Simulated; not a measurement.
Results of a calculation; reference values are marked as such.
Valence configurations of Po I. Level of theory: scalar-relativistic Kohn-Sham, r2SCAN, spin-polarised, spherical densities, finite nucleus; open shells are filled with parallel spins first (spin-orbit coupling, left out, can overturn this in heavy ions); meta-GGA in the generalised Kohn-Sham scheme; Fermi nuclear charge, rms radius 5.5628 fm (a radial shooting solver on a logarithmic mesh with Libxc functionals). Energies are relative to [Hg] 6p4; eigenvalues in eV for spin up.

valence                     E (eV)  moment (Bohr magnetons)    e(4f)    e(5d)   e(6p)    e(6s)
[Hg] 6p4                     0.000                        2  -174.98  -34.112  -6.479  -18.030
[Xe] 4f14 5d9 6s2 6p5       30.320                        2  -181.59  -39.167  -7.261  -19.881
[Xe] 4f13.5 5d10 6s2 6p4.5  87.308                        2  -185.84  -37.444  -6.887  -19.017
[Xe] 4f14 5d9.5 6s2 6p4.5   14.853                        2  -178.29  -36.657  -6.878  -18.974
[Xe] 4f13 5d10 6s2 6p5      179.18                        2  -196.82  -40.804  -7.279  -19.975
[Xe] 4f14 5d9 6s1 6p6       42.610                        2  -183.35  -40.858  -7.945  -21.115
[Xe] 4f14 5d10 6p6          24.495                        0  -178.52  -37.233  -7.117        -
[Xe] 4f13.5 5d10 6s1 6p5.5  99.374                        2  -187.64  -39.196  -7.597  -20.309
[Xe] 4f12.5 5d10 6s2 6p5.5  275.71                        2  -207.94  -44.195  -7.659  -20.910

NIST lists [Hg] 6p4 as the ground configuration; this level of theory agrees among the configurations tried. The energies are those of spherical high-spin densities, not of single terms.

Cost: 9 timed runs behind this took 0.23 to 0.39 s of wall time each (median 0.33 s), on one thread (processor not recorded).
